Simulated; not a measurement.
`N=[C]([SiH3])[GeH3]` → `[GeH3][SiH]1CN1`  (isomerisation)

Gas-phase electronic energies from the program, PBE0-D4/def2-TZVP geometries. CCSD(T)/CBS is the MP2 limit (def2-TZVPP, def2-QZVPP) plus CCSD(T) − MP2 in def2-TZVPP, frozen cores. DFT in def2-TZVPP. B3LYP here is the variant with VWN-RPA as its local correlation; programs differ in this. For Ge outer-core shells are correlated without core-valence functions, which leaves a few kJ/mol of doubt a bond. Scalar relativity is left out up to krypton. Each species was taken in one conformer, which may not be the lowest.

`N=[C]([SiH3])[GeH3]`:

Z-matrix (Å, degrees):
```
Si
C 1 1.894
H 1 1.482 2 110.6
H 1 1.488 2 108.5 3 -121.7
H 1 1.488 2 108.5 3 121.7
Ge 2 1.986 1 120.4 3 179.2
N 2 1.273 1 117.2 3 -0.8
H 6 1.538 2 110.7 1 -61.2
H 6 1.540 2 106.2 1 179.2
H 6 1.538 2 110.8 1 59.4
H 7 1.025 2 112.5 1 -179.9
```

`[GeH3][SiH]1CN1`:

```xyz
11

Ge    0.330   -1.917   -0.625
Si   -0.611    0.057    0.275
C     0.361    1.519    0.819
N    -0.212    1.531   -0.552
H     0.313   -3.043    0.423
H     1.782   -1.642   -1.041
H    -0.463   -2.393   -1.853
H    -1.961   -0.078    0.883
H     1.447    1.535    0.849
H    -0.099    2.171    1.560
H    -0.886    2.260   -0.738
```

```csv
level,ΔE (kJ/mol),difference from CCSD(T)/CBS
PBE-D4,-45.0,-14.2
r2SCAN-D4,-44.8,-14.0
PBE0-D4,-50.6,-19.8
B3LYP-D4,-24.0,6.8
ωB97X-V,-36.6,-5.8
ωB97M-V,-35.5,-4.7
B2PLYP,-27.2,3.6
PBE,-46.4,-15.6
r2SCAN,-45.2,-14.4
PBE0,-51.8,-21.0
B3LYP,-26.2,4.6
HF/def2-TZVPP,-4.6,26.2
MP2/def2-TZVPP,-35.7,-4.9
SCS-MP2/def2-TZVPP,-23.1,7.7
CCSD/def2-TZVPP,-24.9,5.9
CCSD(T)/def2-TZVPP,-24.5,6.3
HF/def2-QZVPP,-5.4,25.4
MP2/def2-QZVPP,-39.6,-8.8
SCS-MP2/def2-QZVPP,-26.5,4.3
HF/CBS(def2),-5.5,25.3
MP2/CBS(def2),-42.0,-11.2
CCSD/CBS(def2),-31.2,-0.4
CCSD(T)/CBS,-30.8,0
```

Largest T1 diagnostic among the species: 0.013.

In def2-TZVPP, CCSD(T) changes the Hartree–Fock value by −19.9 kJ/mol (the triples alone add +0.4 kJ/mol) and MP2 changes it by −31.1 kJ/mol. From PBE to PBE0 (25 % exact exchange), in def2-TZVPP and without D4, ΔE moves by −5.4 kJ/mol.

CCSD(T)/CBS has its own doubt, a few kJ/mol and more with outer-core shells, so smaller differences from it don't rank the levels.

Wall-clock times of runs on species here (11 atoms): PBE-D4/def2-TZVPP single point (2 runs), 2.8 to 2.9 s each; r2SCAN-D4/def2-TZVPP single point (2 runs), 5.5 s each; B3LYP-D4/def2-TZVPP single point (2 runs), 5.5 to 6.5 s each; wB97M-V/def2-TZVPP single point (2 runs), 13 s each; MP2/def2-QZVPP single point (2 runs), 25 to 29 s each; CCSD(T)/def2-TZVPP single point (2 runs), 1.9 to 3 min each. They ran on 4 threads of Arm Neoverse V1 or Intel Xeon Platinum 8259CL. The hosts were shared, and the program was a development build.
